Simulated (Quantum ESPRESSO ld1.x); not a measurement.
The numbers below are computed, except where a source is named.
Species: Pa82+. Configuration: [He] 2s2 2p5. Level of theory: scalar-relativistic Kohn-Sham, LDA (Slater exchange, VWN5 correlation), spin-polarised, spherical densities, point nucleus; open shells are filled with parallel spins first (ld1.x of Quantum ESPRESSO 7.5).

Normalised radial functions P(r) = r R(r), r in bohr:

```
   r/bohr * 2s up, o 3s up, + 3p down (the largest magnitude, 4.34, reaches the edge; | marks zero, & curves that meet)
 0.001046                             +   o  *
 0.001288                             +   o   *
 0.001598                             +    o    *
 0.001984                             +     o    *
 0.002442                             |+    o     *
 0.003031                             |+     o     *
 0.003732                             |+     o      *
 0.004632                             | +     o      *
 0.005748                             | +     o      *
 0.007077                             |  +   o      *
 0.008784                             |   + o      *
  0.01081                             |    &    *
  0.01342                             | o   *+
  0.01666                            o|*      +
  0.02051                       * o   |         +
  0.02545                *    o       |          +
  0.03134         *        o          |           +
   0.0389    *            o           |          +
  0.04827  *                o         |      +
  0.05944    *                   o    | +
  0.07377         *              +    |   o
  0.09082               * +           |           o
   0.1127           +         *       |                 o
   0.1399           +              *  |                  o
   0.1722              +             *|              o
   0.2138                    +        *        o
   0.2632                         +   *   o
   0.3267                            +*o
   0.4054                             &
```

2s up: eigenvalue -29338 eV, 1 radial node at r = 0.0170 bohr, <r> = 0.0572 bohr, 90 % of the charge inside 0.0891 bohr. 3s up (empty): eigenvalue -12177.1 eV, 2 radial nodes at r = 0.0159, 0.0675 bohr, <r> = 0.137 bohr, 90 % of the charge inside 0.200 bohr. 3p down (empty): eigenvalue -11169.0 eV, 1 radial node at r = 0.0632 bohr, <r> = 0.138 bohr, 90 % of the charge inside 0.204 bohr.

Time and hardware: the run behind this needed 0.6 s on one thread (processor not recorded).
